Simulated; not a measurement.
The numbers below are computed, except where a source is named.
Species: At+. Configuration: [Hg] 6p4. Level of theory: scalar-relativistic Kohn-Sham, exchange-only r2SCAN, spin-polarised, spherical densities, finite nucleus; open shells are filled with parallel spins first (spin-orbit coupling, left out, can overturn this in heavy ions); meta-GGA in the generalised Kohn-Sham scheme; Fermi nuclear charge, rms radius 5.5391 fm (a radial shooting solver on a logarithmic mesh with Libxc functionals).

Normalised radial functions P(r) = r R(r), r in bohr:

| r | 5d up | 6s up | 6s down |
|---|---|---|---|
| 0.001701 | 0.0001 | 0.0590 | 0.0608 |
| 0.002306 | 0.0001 | 0.0702 | 0.0724 |
| 0.003125 | 0.0003 | 0.0814 | 0.0839 |
| 0.004235 | 0.0007 | 0.0908 | 0.0936 |
| 0.00574 | 0.0015 | 0.0957 | 0.0986 |
| 0.007779 | 0.0034 | 0.0918 | 0.0946 |
| 0.01046 | 0.0073 | 0.0747 | 0.0769 |
| 0.01418 | 0.0157 | 0.0385 | 0.0396 |
| 0.01921 | 0.0326 | -0.0176 | -0.0181 |
| 0.02604 | 0.0648 | -0.0846 | -0.0872 |
| 0.03529 | 0.1209 | -0.1375 | -0.1417 |
| 0.04782 | 0.2064 | -0.1355 | -0.1397 |
| 0.06481 | 0.3101 | -0.0458 | -0.0472 |
| 0.08714 | 0.3835 | 0.1036 | 0.1068 |
| 0.1181 | 0.3425 | 0.2058 | 0.2121 |
| 0.16 | 0.1013 | 0.1116 | 0.1150 |
| 0.2169 | -0.2890 | -0.1534 | -0.1582 |
| 0.294 | -0.5586 | -0.2903 | -0.2990 |
| 0.3984 | -0.3872 | -0.0412 | -0.0420 |
| 0.5357 | 0.2048 | 0.3519 | 0.3629 |
| 0.726 | 0.8486 | 0.3827 | 0.3926 |
| 0.9839 | 1.0778 | -0.1069 | -0.1142 |
| 1.333 | 0.8440 | -0.6651 | -0.6833 |
| 1.807 | 0.4519 | -0.8374 | -0.8405 |
| 2.449 | 0.1691 | -0.6122 | -0.5991 |
| 3.293 | 0.0429 | -0.2890 | -0.2802 |
| 4.463 | 0.0060 | -0.0798 | -0.0779 |
| 6.048 | 0.0004 | -0.0109 | -0.0113 |
| 8.197 | 0.0000 | -0.0006 | -0.0007 |

5d up: eigenvalue -48.626 eV, 2 radial nodes at r = 0.174, 0.490 bohr, <r> = 1.12 bohr, 90 % of the charge inside 1.67 bohr. 6s up: eigenvalue -28.286 eV, 5 radial nodes at r = 0.0176, 0.0714, 0.184, 0.411, 0.933 bohr, <r> = 1.96 bohr, 90 % of the charge inside 2.84 bohr. 6s down: eigenvalue -26.209 eV, 5 radial nodes at r = 0.0176, 0.0714, 0.184, 0.410, 0.932 bohr, <r> = 1.94 bohr, 90 % of the charge inside 2.81 bohr.

Time and hardware: the run behind this took 0.27 s of wall time on one thread (processor not recorded).
